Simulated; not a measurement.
Reactions of `C[SiH2][SiH2]F`.

Program: an electronic-structure code. Geometries: PBE0-D4/def2-TZVP. ΔE: electronic, gas phase. CBS: MP2 limit from def2 TZ/QZ plus the TZ coupled-cluster correction, frozen cores. This one scheme is used for every species. Functionals use def2-TZVPP. Elements past krypton have def2 core potentials. For As, Sn outer-core shells are correlated without core-valence functions, which leaves a few kJ/mol of doubt a bond. Scalar relativity is left out up to krypton. Each species was taken in one conformer, which may not be the lowest.

```
                                                                           reaction  PBE-D4 (eV)  ωB97M-V (eV)  CCSD/CBS(def2) (eV)  CCSD(T)/CBS(def2) (eV)
                                    `C[SiH2][SiH2]F` + NH₃ → `N[SiH2][SiH2]F` + CH₄        -0.41         -0.47                -0.48                   -0.46
                        `C[SiH2][SiH2]F` + `C=C(S)S` → `C=C(S)S[SiH2]F` + `C[SiH3]`        -0.66         -0.81                -0.77                   -0.78
                `C[SiH2][SiH2]F` + `C=CCS[SiH3]` → `C=C[SiH2][SiH2]F` + `CCS[SiH3]`         0.18          0.16                 0.13                    0.14
`C[SiH2][SiH2]F` + `F[Si](F)(F)[SiH2]Cl` → `F[SiH2][SiH2]Cl` + `C[SiH2][Si](F)(F)F`        -0.08         -0.09                -0.09                   -0.09
              `C[SiH2][SiH2]F` + `BC(F)[SiH2]F` → `C[SiH2][SiH2][SiH2]F` + `BC(F)F`         1.75          1.97                 2.00                    1.99
                                `C[SiH2][SiH2]F` + `CBO` → `OB[SiH2][SiH2]F` + `CC`         0.56          0.70                 0.69                    0.66
       `C[SiH2][SiH2]F` + `C[NH][SnH2][OH]` → `C[N](C)[SnH2][OH]` + `F[SiH2][SiH3]`         0.71          0.73                 0.71                    0.70
                  `C[SiH2][SiH2]F` + `B[SiH](C)S` → `B[SiH](S)[SiH2]C` + `C[SiH2]F`        -0.28         -0.24                -0.22                   -0.24
                         `C[SiH2][SiH2]F` + `O[AsH2]` → `C[SiH2][AsH]O` + `F[SiH3]`        -0.29         -0.38                -0.37                   -0.38
            `C[SiH2][SiH2]F` + `C=[C](O)[AlH2]` → `C[SiH2][SiH2][AlH2]` + `C=C(O)F`         1.38          1.66                 1.76                    1.74
```

Largest T1 diagnostic: 0.014, for `OB[SiH2][SiH2]F`.

Wall times of runs on species here (4 to 14 atoms): PBE-D4/def2-TZVPP single point (31 runs), 0.3 to 7 s each on 2 to 4 threads, plus one NVIDIA H100 GPU for 2 of the runs; B97M-V/def2-TZVPP single point (22 runs), 1 to 23 s each on 2 to 4 threads; PBE0-D4/def2-TZVP relaxation (31 runs), 0.85 s to 1.8 min each on 2 to 4 threads, plus one NVIDIA H100 GPU for 2 of the runs; PBE0-D4/def2-TZVP vibrational analysis (22 runs), 1.7 s to 6.6 min each on 2 to 4 threads. They ran on various AMD EPYC and Arm Neoverse processors (where recorded). Some hosts and some GPUs were shared with other jobs. The program was a development build.
